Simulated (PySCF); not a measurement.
CH$_{3}$NO, charge -1, doublet, geometry from GFN2-xTB (a state made from the parent by changing its charge; the spin is typed, not shown lowest); PBE0/def2-SVP, IEF-PCM(dimethylsulfoxide) in PySCF.

Here is a job for PySCF.
```python
from pyscf import gto, scf, dft, solvent

mol = gto.M(
    atom='''
N    -1.077855    0.313351    0.414143
C     0.389701    0.286506    0.198132
O     0.924193   -0.656649   -0.524472
H    -1.356933   -0.666037    0.485265
H    -1.568101    0.665629   -0.426595
H     0.738272    1.341112    0.049314
''',
    basis='def2-svp',
    charge=-1,
    spin=1,
    verbose=4,
)

mf = dft.UKS(mol)
mf.xc = 'pbe0'
mf = mf.PCM()
mf.with_solvent.method = 'IEF-PCM'
mf.with_solvent.eps = 46.826
mf.with_solvent.vdw_scale = 1.1
mf.kernel()
mf.analyze()
```

Output, abridged:

```
PySCF version 2.14.0

[INPUT] verbose = 4
[INPUT] num. atoms = 6
[INPUT] num. electrons = 25
[INPUT] charge = -1
[INPUT] spin (= nelec alpha-beta = 2S) = 1
[INPUT] symmetry False subgroup None
[INPUT] Mole.unit = angstrom
[INPUT] Symbol           X                Y                Z      unit          X                Y                Z       unit  Magmom
[...]
nuclear repulsion = 67.5848942253708
number of shells = 27
number of NR pGTOs = 93
number of NR cGTOs = 57
basis = def2-svp
ecp = {}

******** <class 'pyscf.solvent._attach_solvent.PCMUKS'> ********
method = PCMUKS
initial guess = minao
damping factor = 0
level_shift factor = 0
DIIS = <class 'pyscf.scf.diis.CDIIS'>
diis_start_cycle = 1
diis_space = 8
diis_damp = 0
SCF conv_tol = 1e-09
SCF conv_tol_grad = None
SCF max_cycles = 50
direct_scf = True
direct_scf_tol = 1e-13
number electrons alpha = 13  beta = 12
XC library pyscf.dft.libxc version 7.1.2
    S. Lehtola, C. Steigemann, M. J. T. Oliveira, and M. A. L. Marques,  SoftwareX 7, 1–5 (2018)
XC functionals = pbe0
    C. Adamo and V. Barone,  J. Chem. Phys. 110, 6158 (1999)
    M. Ernzerhof and G. E. Scuseria,  J. Chem. Phys. 110, 5029 (1999)
radial grids:
    Treutler-Ahlrichs [JCP 102, 346 (1995); DOI:10.1063/1.469408] (M4) radial grids

becke partition: Becke, JCP 88, 2547 (1988); DOI:10.1063/1.454033
pruning grids: <function nwchem_prune>
grids dens level: 3
symmetrized grids: False
atomic radii adjust function: <function treutler_atomic_radii_adjust>
small_rho_cutoff = 0
******** <class 'pyscf.solvent.pcm.PCM'> (In testing) ********

WARN: PCM is an experimental feature. It is still in testing.
Features and APIs may be changed in the future.

lebedev_order = 29 (302 grids per sphere)
eps = 46.826
frozen = False
Set gradient conv threshold to 3.16228e-05
tot grids = 71528
PCM E_diel = -0.000464739098417549
Solvent Energy = -0.000464739098417549
init E= -169.575089250462

PCM E_diel = -0.147041949159691
Solvent Energy = -0.147041949159691
cycle= 1 E= -169.463424623296  delta_E= 0.112  |g|= 0.607  |ddm|= 1.81
PCM E_diel = -0.114521750686337
Solvent Energy = -0.114521750686337
cycle= 2 E= -169.222650904548  delta_E= 0.241  |g|= 0.981  |ddm|= 2.14
PCM E_diel = -0.125316482712917
Solvent Energy = -0.125316482712917
cycle= 3 E= -169.60724324506  delta_E= -0.385  |g|= 0.109  |ddm|= 1.56
PCM E_diel = -0.125881701459014
Solvent Energy = -0.125881701459014
cycle= 4 E= -169.611990134842  delta_E= -0.00475  |g|= 0.044  |ddm|= 0.137
PCM E_diel = -0.125483610062979
Solvent Energy = -0.125483610062979
cycle= 5 E= -169.612836181647  delta_E= -0.000846  |g|= 0.00939  |ddm|= 0.0416
PCM E_diel = -0.125314535968963
Solvent Energy = -0.125314535968963
cycle= 6 E= -169.612879824939  delta_E= -4.36e-05  |g|= 0.00383  |ddm|= 0.0112
PCM E_diel = -0.125355160491674
Solvent Energy = -0.125355160491674
cycle= 7 E= -169.612889740103  delta_E= -9.92e-06  |g|= 0.00142  |ddm|= 0.008
PCM E_diel = -0.125351075503864
Solvent Energy = -0.125351075503864
cycle= 8 E= -169.612891648338  delta_E= -1.91e-06  |g|= 0.000243  |ddm|= 0.00438
PCM E_diel = -0.125348605925208
Solvent Energy = -0.125348605925208
cycle= 9 E= -169.612891715126  delta_E= -6.68e-08  |g|= 4.97e-05  |ddm|= 0.000764
PCM E_diel = -0.125348406222494
Solvent Energy = -0.125348406222494
cycle= 10 E= -169.612891717919  delta_E= -2.79e-09  |g|= 1.21e-05  |ddm|= 0.000147
PCM E_diel = -0.125348417099834
Solvent Energy = -0.125348417099834
cycle= 11 E= -169.61289171815  delta_E= -2.31e-10  |g|= 3.6e-06  |ddm|= 5.19e-05
PCM E_diel = -0.125348317485418
Solvent Energy = -0.125348317485418
Extra cycle  E= -169.612891718159  delta_E= -9.15e-12  |g|= 3.99e-06  |ddm|= 1.23e-05
converged SCF energy = -169.612891718159  <S^2> = 0.75333231  2S+1 = 2.0033295
**** SCF Summaries ****
Total Energy =                        -169.612891718158835
Nuclear Repulsion Energy =              67.584894225370789
One-electron Energy =                 -371.904125243749718
Two-electron Energy =                  134.831687617705512
Two-electron Coulomb Energy =          156.925815543307266
DFT Exchange-Correlation Energy =      -22.094127925601764
**** MO energy ****
                             alpha | beta                alpha | beta
[...]
To work with the spin densities directly, `use mulliken_meta_spin()` only printing them here.

 ** Mulliken spin pop alpha/beta on meta-lowdin orthogonal AOs **
 ** Mulliken Spin Density (per AO)  **
spin_pop of  0 N 1s        0.00000
spin_pop of  0 N 2s        0.01130
spin_pop of  0 N 3s        0.00052
spin_pop of  0 N 2px      -0.01318
spin_pop of  0 N 2py       0.00322
spin_pop of  0 N 2pz      -0.00369
spin_pop of  0 N 3px       0.00017
spin_pop of  0 N 3py       0.00111
spin_pop of  0 N 3pz      -0.00024
spin_pop of  0 N 3dxy      0.00005
spin_pop of  0 N 3dyz     -0.00000
spin_pop of  0 N 3dz^2    -0.00005
spin_pop of  0 N 3dxz      0.00033
spin_pop of  0 N 3dx2-y2    0.00002
spin_pop of  1 C 1s       -0.00000
spin_pop of  1 C 2s        0.08830
spin_pop of  1 C 3s        0.00895
spin_pop of  1 C 2px       0.05218
spin_pop of  1 C 2py       0.03243
spin_pop of  1 C 2pz       0.45751
spin_pop of  1 C 3px       0.00128
spin_pop of  1 C 3py       0.00014
spin_pop of  1 C 3pz       0.00693
spin_pop of  1 C 3dxy      0.00028
spin_pop of  1 C 3dyz     -0.00012
spin_pop of  1 C 3dz^2     0.00016
spin_pop of  1 C 3dxz     -0.00006
spin_pop of  1 C 3dx2-y2   -0.00007
spin_pop of  2 O 1s       -0.00000
spin_pop of  2 O 2s        0.00585
spin_pop of  2 O 3s        0.00013
spin_pop of  2 O 2px       0.02763
spin_pop of  2 O 2py       0.02818
spin_pop of  2 O 2pz       0.23958
spin_pop of  2 O 3px       0.00019
spin_pop of  2 O 3py       0.00003
spin_pop of  2 O 3pz       0.00200
spin_pop of  2 O 3dxy     -0.00006
spin_pop of  2 O 3dyz     -0.00002
spin_pop of  2 O 3dz^2    -0.00011
spin_pop of  2 O 3dxz      0.00001
spin_pop of  2 O 3dx2-y2   -0.00002
spin_pop of  3 H 1s       -0.00052
spin_pop of  3 H 2s       -0.00003
spin_pop of  3 H 2px      -0.00002
spin_pop of  3 H 2py       0.00002
spin_pop of  3 H 2pz       0.00006
spin_pop of  4 H 1s        0.04690
spin_pop of  4 H 2s        0.00167
spin_pop of  4 H 2px      -0.00000
spin_pop of  4 H 2py       0.00012
spin_pop of  4 H 2pz      -0.00002
spin_pop of  5 H 1s        0.00005
spin_pop of  5 H 2s        0.00038
spin_pop of  5 H 2px       0.00024
spin_pop of  5 H 2py      -0.00007
spin_pop of  5 H 2pz       0.00040
 ** Mulliken Spin Density (per atom)  **
spin density of  0 N =     -0.00047
spin density of  1 C =      0.64790
spin density of  2 O =      0.30339
spin density of  3 H =     -0.00049
spin density of  4 H =      0.04866
spin density of  5 H =      0.00100
 ** Mulliken pop alpha/beta on meta-lowdin orthogonal AOs **
 ** Mulliken pop       alpha | beta **
In total            13.00000 | 12.00000
 ** Mulliken atomic charges   ( Nelec_alpha | Nelec_beta ) **
charge of  0N =     -0.54213  (     3.77083      3.77130 )
charge of  1C =     -0.06918  (     3.35854      2.71064 )
charge of  2O =     -0.73765  (     4.52052      4.21713 )
charge of  3H =      0.18146  (     0.40902      0.40951 )
charge of  4H =      0.17035  (     0.43916      0.39049 )
charge of  5H =     -0.00285  (     0.50192      0.50093 )

WARN: System has nonzero charge -1; the dipole moment is origin-dependent.
Location of origin: [0. 0. 0.]

Dipole moment(X, Y, Z, Debye): -3.41913,  0.90315, -0.64162
```
